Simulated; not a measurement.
The multiplicity was assumed; other spin states weren't computed.

Z-matrix (Å, degrees):
```
B
N 1 1.4020
N 1 1.4021 2 114.83
B 3 1.4020 1 65.17 2 0.00
```
Charge 0, multiplicity 1.

Computed with frozen-core CCSD(T)/def2-TZVPP // PBE0-D3(BJ)/def2-SVP run with an electronic-structure code. The restricted HF reference is unstable towards unrestricted orbitals.

```yaml
HF energy: -158.15062 Ha
MP2 correlation energy: -0.56290 Ha
```

Estimate the CCSD correlation energy, the (T) correction, the total energy and the T1 diagnostic.


```json
{
  "CCSD correlation energy": "-0.56193 Ha",
  "(T) correction": "-0.03523 Ha",
  "CCSD(T) total energy": "-158.74779 Ha",
  "T1 diagnostic": "0.027"
}
```
